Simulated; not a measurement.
Reactions of BH6NOSi (`NB[SiH2]O`).

Gas-phase electronic energies from the program, PBE0-D4/def2-TZVP geometries. CCSD(T)/CBS adds triple-zeta CCSD(T) − MP2 to the extrapolated MP2 energy (def2 sets, frozen cores). This one scheme is used for every species, atoms too. No spin–orbit coupling; open shells (•) take unrestricted orbitals. Spin–orbit coupling would lower the free atoms: a little for B, O, Si. Bonds to As are less sure, by a few kJ/mol each and by 10 to 20 or more in all where they break to atoms, as the def2 sets lack core-valence functions. Scalar relativity is left out up to krypton. One conformer a species, not always the lowest. Close contacts that the SMILES don't draw, and that count in the energies: H···B 1.34 Å in `BB[SiH2]O`.

```
                                                                               reaction  CCSD(T)/CBS(def2) (kJ/mol)
                                    `NB[SiH2]O` + `S[SiH2]S` → `O[SiH2][SiH2]S` + `NBS`                         -27
                            `NB[SiH2]O` + `CCCC1CCCCC1` → `CB(N)[SiH2]O` + `CCC1CCCCC1`                         -49
                                            `NB[SiH2]O` + `CBCN` → `CBBN` + `NC[SiH2]O`                           8
                                                  `NB[SiH2]O` + BH₃ → `BB[SiH2]O` + NH₃                         106
`NB[SiH2]O` + `[AlH2][SiH]([SiH3])O[SiH3]` → `O[SiH2]BO[SiH3]` + `N[SiH]([AlH2])[SiH3]`                          74
                           `NB[SiH2]O` + `[CH3][AlH][OH]` → `[CH3][AlH][O]BN` + silanol                        -140
                                          `NB[SiH2]O` + `B1CS1` → `B[SiH2]O` + `NB1CS1`                           ?
                                      `NB[SiH2]O` + `B[AsH2]` → `O[SiH2][AsH2]` + `BBN`                           ?
                                                `NB[SiH2]O` → B• + 6 H• + N• + O• + Si•                        3534
                                        `NB[SiH2]O` + silanol → `O[SiH2]BO[SiH3]` + NH₃                           ?
```

Question: Fill in the missing values. (An estimate is asked.)

Answer: the program gave: `NB[SiH2]O` + `B1CS1` → `B[SiH2]O` + `NB1CS1`: +44.6 kJ/mol; `NB[SiH2]O` + `B[AsH2]` → `O[SiH2][AsH2]` + `BBN`: -3.5 kJ/mol; `NB[SiH2]O` + silanol → `O[SiH2]BO[SiH3]` + NH₃: +10.1 kJ/mol.

Largest T1 diagnostic: 0.016, for `B1CS1`.

Wall times of runs on species here (4 to 27 atoms): PBE0-D4/def2-TZVP relaxation (25 runs), 2 s to 3.1 min each on 2 to 5 threads, plus one NVIDIA H100 GPU for 2 of the runs; PBE0-D4/def2-TZVP vibrational analysis (19 runs), 3.5 s to 3.1 min each on 2 to 4 threads. They ran on various AMD EPYC, Arm Neoverse and Intel Xeon processors (where recorded). Some hosts and some GPUs were shared with other jobs. The program was a development build.
